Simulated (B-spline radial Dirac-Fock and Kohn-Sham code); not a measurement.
## Atomic SCF run for Cf³⁺

ΔSCF core binding energies without Breit or QED terms, calculated with a radial B-spline solver. Keys: rel is the Hamiltonian (dirac, or spin-free x2c and nr, where L3 and M5 stand for the whole 2p and 3d shells), method is hf or an exchange,correlation pair (spin-unpolarised, also for the hole states), nuc the nuclear model, radius_factor scales its radius, rmax is the box in bohr, h the logarithmic mesh step, order the B-spline order, points the quadrature points per cell, c_factor scales the speed of light, and damp, ndamp, maxit and tol steer the iteration. The run stops when the commutator error falls below 10·tol·max(1, Z/10), or the numerical noise floor, and the energy has settled to about 1e-8 Ha; the virial ratio is −V/T.

Input (task.json):

```json
{"items": [{"Z": 98, "q": 3, "cfg": [[1, 0, 2], [2, 0, 2], [2, 1, 6], [3, 0, 2], [3, 1, 6], [3, 2, 10], [4, 0, 2], [4, 1, 6], [4, 2, 10], [4, 3, 14], [5, 0, 2], [5, 1, 6], [5, 2, 10], [5, 3, 9], [6, 0, 2], [6, 1, 6]], "A": 251, "rrms": 5.8435, "do": "settings", "holes": ["K", "L3", "M5"],
  "settings": [{"rel": "dirac", "method": "hf", "nuc": "fermi", "radius_factor": 1.0, "rmax": 45.0, "h": 0.22, "order": 8, "points": 10, "c_factor": 1.0, "maxit": 60, "damp": 0.5, "ndamp": 3, "tol": 1e-08}]}]}
```

Command: `python xray2_run.py task.json out`

Ground-state iterations:

```
iter   energy (Ha)        error
   1   -33031.13445395  3.56e+00
   2   -33048.06230165  6.78e-01
   3   -33057.16377313  1.90e-01
   4   -33057.88314233  6.45e-02
   5   -33057.96377189  1.98e-02
   6   -33057.97397034  7.09e-03
   7   -33057.97523759  1.77e-03
   8   -33057.97538405  5.69e-04
   9   -33057.97539371  3.27e-05
  10   -33057.97539375  5.39e-06
  11   -33057.97539375  1.58e-07
```

The ground state converged in 11 iterations, with total energy -33057.97539 Ha, virial ratio 1.78840 and highest orbital energy -39.40 eV. ΔSCF binding energies: K (1s) 135893.4 eV, L3 (2p3/2) 20014.5 eV, M5 (3d5/2) 4293.5 eV.
